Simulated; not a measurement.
# One arrangement of a pair

The pair of HCN (SMILES C#N, atoms 1–3) and SiH4O4 (SMILES O[Si](O)(O)O, atoms 4–12), both closed shells, in one local arrangement (a lower one may exist), relaxed at PBE0-D4/def2-TZVP:

```xyz
12
angstrom
C -0.8412 0.3809 -2.6652
N -1.7143 -0.2106 -3.1155
H -0.0384 0.9003 -2.1724
O 1.5111 -0.7874 1.7185
Si 0.2947 -0.1170 0.8700
O -0.3857 -1.3153 0.0127
O 0.7722 1.0371 -0.2002
O -0.6677 0.6605 1.9281
H 1.9666 -1.5277 1.3152
H -1.0624 -1.1272 -0.6413
H 1.0077 1.8826 0.1870
H -0.8425 0.2239 2.7630
```

Basis: def2-TZVPPD, with def2-QZVPPD for the basis limit; cores frozen in the correlated methods. B3LYP uses VWN-RPA correlation. Extrapolation: Hartree–Fock as exp(−7.88 √X), correlation as X^−2.97. Interaction energies count from these two fragments, frozen as in the pair, with the counterpoise correction; negative means bound.

(1) What is the interaction energy by CCSD(T) at an estimated basis limit (MP2 extrapolated from triple and quadruple zeta, plus CCSD(T) − MP2 in triple zeta)? (To be estimated.)

(2) Which atoms make the shortest contact between the fragments?

The T1 diagnostic stays at or below 0.015.

Answers

(1) Computed: -5.30 kcal/mol. Hartree–Fock alone gives -3.15 kcal/mol at the basis limit. It counts from the two fragments frozen as in the pair.

The same quantity by other methods in triple zeta, and each one's difference from that estimate:
| method | E_int (kcal/mol) | difference |
| --- | --- | --- |
| PBE-D4 | -5.66 | -0.36 |
| revPBE-D4 | -5.14 | 0.15 |
| BLYP-D4 | -5.39 | -0.09 |
| r2SCAN-D4 | -5.61 | -0.31 |
| B97M-V | -5.50 | -0.21 |
| PBE0-D4 | -5.81 | -0.52 |
| B3LYP-D4 | -5.76 | -0.47 |
| HSE06-D4 | -5.78 | -0.48 |
| wB97X-V | -5.45 | -0.15 |
| wB97M-V | -5.55 | -0.25 |
| B2PLYP | -4.24 | 1.06 |
| HF | -3.11 | 2.19 |
| MP2 | -4.80 | 0.49 |
| CCSD | -4.42 | 0.88 |
| CCSD(T) | -4.77 | 0.53 |
Differences are method less estimate.

(2) H3 and O7, 2.14 Å apart.

Basis-set superposition shift (counterpoise-corrected less uncorrected): CCSD(T) 0.65; MP2 0.65; HF 0.06; PBE0-D4 0.09; wB97M-V 0.09 kcal/mol.

For scale, one of the runs: CCSD(T)/def2-TZVPPD, 367 basis functions (an equivalent command: `dft run in.yaml --threads 2 --backend cuda`). The run took 18 s on 2 CPU threads and a share of one NVIDIA H100 (shared host), with 0.83 GiB of host memory at its peak.
